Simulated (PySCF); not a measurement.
## Core levels of `N[CH2][SnH3]`, CH7NSn

Numbering as in the mapped SMILES `[NH2:1][CH2:2][SnH3:3]`. Each H is labelled by its parent atom.

Calculated values (PySCF 2.14.0): core levels, PBE0/pcJ-1 (dyall-v2z on Sn), gas phase, Gaussian nuclear model, PBE0-D3(BJ)/def2-SVP geometry.

Spinor energies are not binding energies: they lack relaxation and carry the functional's self-interaction error, while the splittings of deep shells compare well with spectra.

(1) List the spinor energies −ε of Sn3 between 25 eV and 9 keV with their spin–orbit splittings (2c X2C, spin–orbit coupling included (SNSO)).

(2) What binding energies does ΔSCF with one localised hole give?

## Answers

(1) 
```csv
shell,−ε (eV),splitting (eV)
2s,4409.2,
2p1/2,4115.3,230.22
2p3/2,3885.1,
3s,860.7,
3p1/2,741.2,42.51
3p3/2,698.7,
3d3/2,487.9,8.64
3d5/2,479.3,
4s,140.08,
4p1/2,99.80,7.67
4p3/2,92.12,
4d3/2,28.77,1.07
4d5/2,27.70,
```

(2) 
```csv
atom,line,binding energy (eV),−ε less binding energy (eV),partner line (eV)
Sn3,3d5/2,489.92,-10.62,3d3/2 498.56
```

−ε falls short of the binding energy where the functional's self-interaction lifts the orbital by more than relaxation lowers the ion. The partner line adds the orbital splitting. Absolute values are off by a few eV, shifts between compounds are better.

Run time: the PySCF run behind this (10 atoms in its input) took 65 s of wall time on one thread of Intel Xeon Platinum 8488C, with a peak memory of 1.1 GiB. The host was shared, so the time is rough.
